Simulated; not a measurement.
Md IV, configuration [Rn] 5f12 (the NIST ground configuration). Calculated with a radial shooting solver on a logarithmic mesh with Libxc functionals: scalar-relativistic Kohn-Sham, r2SCAN, spin-unpolarised, spherical densities, finite nucleus; meta-GGA in the generalised Kohn-Sham scheme; Fermi nuclear charge, rms radius 5.89 fm (estimated from 0.836 A^(1/3) + 0.57 fm).

Normalised radial functions P(r) = r R(r), r in bohr:

```
   r/bohr * 4f, o 6s (the largest magnitude, 1.92, reaches the edge; | marks zero, & curves that meet)
0.0007712                             *o
 0.001029                             *o
 0.001383                             * o
 0.001845                             * o
  0.00246                             * o
 0.003308                             * o
 0.004412                             * o
 0.005931                             * o
 0.007911                             * o
  0.01064                             *o
  0.01419                             &
  0.01907                           o *
  0.02544                          o  *
  0.03393                          o  |*
  0.04562                           o |*
  0.06084                             |o *
   0.0818                             |   o  *
   0.1091                             |   o       *
   0.1467                            o|                  *
   0.1956                       o     |                        *
    0.263                         o   |                          *
   0.3508                             |   o                 *
   0.4679                             |        o    *
   0.6291                             |o    *
    0.839                   o         | *
    1.128              o              *
    1.505                 o           *
    2.023                        o    *
    2.698                            o*
    3.627                             &
    4.838                             &
```

4f: eigenvalue -628.02 eV, 0 radial nodes, <r> = 0.300 bohr, 90 % of the charge inside 0.459 bohr. 6s: eigenvalue -93.006 eV, 5 radial nodes at r = 0.0128, 0.0542, 0.140, 0.305, 0.651 bohr, <r> = 1.22 bohr, 90 % of the charge inside 1.73 bohr.

The calculation behind this took 0.18 s on one thread (processor not recorded).
